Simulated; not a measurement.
The copernicium ion Cn0.875+, configuration [Hg] 5f14 6p(1/2: 2, 3/2: 3.125) 6d10 7s2 (fractional occupations, a model configuration).

Method: Dirac Kohn-Sham, PBE, spin-unpolarised, spherical densities, finite nucleus; Fermi nuclear charge, rms radius 6.07 fm (estimated from 0.836 A^(1/3) + 0.57 fm); computed with a radial shooting solver on a logarithmic mesh with Libxc functionals.

Energy parts (Ry):
total: -94708.2837
kinetic: 135149.7146
electron-nucleus: -262169.9714
Hartree: 33717.5633
exchange-correlation: -1405.5901

Orbitals (lengths in bohr, moments of r in powers of bohr; <r^-3> diverges for s and p1/2):
| orbital | occ. | eigenvalue (Ry) | <r^-3> | small-component weight |
|---|---|---|---|---|
| 1s1/2 | 2 | -14063.76 | - | 2.06e-01 |
| 2s1/2 | 2 | -2857.241 | - | 5.08e-02 |
| 2p1/2 | 2 | -2786.659 | - | 5.16e-02 |
| 2p3/2 | 4 | -1989.883 | 74110 | 3.89e-02 |
| 3s1/2 | 2 | -765.3857 | - | 1.79e-02 |
| 3p1/2 | 2 | -730.0767 | - | 1.80e-02 |
| 3p3/2 | 4 | -537.5642 | 20150 | 1.42e-02 |
| 3d3/2 | 4 | -481.4109 | 3651 | 1.41e-02 |
| 3d5/2 | 6 | -448.5078 | 2428 | 1.33e-02 |
| 4s1/2 | 2 | -218.6361 | - | 6.96e-03 |
| 4p1/2 | 2 | -201.2130 | - | 6.89e-03 |
| 4p3/2 | 4 | -146.4173 | 5906 | 5.44e-03 |
| 4d3/2 | 4 | -119.1314 | 1047 | 5.21e-03 |
| 4d5/2 | 6 | -110.2786 | 670.9 | 4.91e-03 |
| 4f5/2 | 6 | -74.47074 | 182.5 | 4.55e-03 |
| 4f7/2 | 8 | -71.86832 | 165.3 | 4.43e-03 |
| 5s1/2 | 2 | -56.91785 | - | 2.63e-03 |
| 5p1/2 | 2 | -49.11066 | - | 2.53e-03 |
| 5p3/2 | 4 | -33.45809 | 1680 | 1.94e-03 |
| 5d3/2 | 4 | -22.03895 | 268.8 | 1.69e-03 |
| 5d5/2 | 6 | -19.82205 | 168.5 | 1.58e-03 |
| 5f5/2 | 6 | -6.38040 | 33.81 | 1.14e-03 |
| 5f7/2 | 8 | -5.91490 | 30.04 | 1.10e-03 |
| 6s1/2 | 2 | -10.71794 | - | 7.81e-04 |
| 6p1/2 | 2 | -7.90539 | - | 6.86e-04 |
| 6p3/2 | 3.125 | -4.64751 | 325.3 | 4.57e-04 |
| 6d3/2 | 4 | -1.46945 | 32.54 | 2.64e-04 |
| 6d5/2 | 6 | -1.21363 | 18.77 | 2.27e-04 |
| 7s1/2 | 2 | -1.28853 | - | 1.24e-04 |

The highest occupied level is 6d5/2 at -16.512 eV. The density falls to 0.001 e/bohr^3 at r = 4.06 bohr.

Time and hardware: the run behind this needed 0.19 s of wall time on one thread (processor not recorded).
